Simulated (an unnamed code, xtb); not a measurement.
One start relaxed at several levels (xtb for GFN2-xTB, else the unnamed code in def2-TZVP with def2 ECPs; correlated levels with the program's default frozen cores; the unnamed code runs restricted): [TeF3]+ (intended: SMILES F[Te+](F)F), every atom displaced at random, sigma 0.10 A.

```xyz
4

Te    -0.0985     0.3592     0.6791
F      0.8766    -1.2380     0.2652
F     -1.3735    -0.1874    -0.1717
F      0.5955     1.0661    -0.7725
```
Charge +1, spin multiplicity 1.

MP2 started from a stationary point reached with PBE/def2-TZVP with def2 ECPs. Bonds are judged by distance (1.2 times the sum of covalent radii, 1.32 for bridging hydrogen, 1.5 where pieces are held stiffly; atoms across a flat four-ring of two O, N, S or halogen bridges, and doubly bridged s-block atoms, are not joined).

```csv
level,first stationary point,lowering from it (kcal/mol),final structure,point group,F–Te bonds (Å),lowest mode (cm⁻¹),"rough cost (core-s, shared machine)"
GFN2-xTB,minimum,0.0,same bonds,C3v,1.869,148,-
PBE,minimum,0.0,same bonds,C3v,1.844,207,60
PBE0,minimum,0.0,same bonds,C3v,1.812,226,100
MP2,minimum,0.0,same bonds,C3v,1.810,231,200 (from a pre-relaxed start)
```
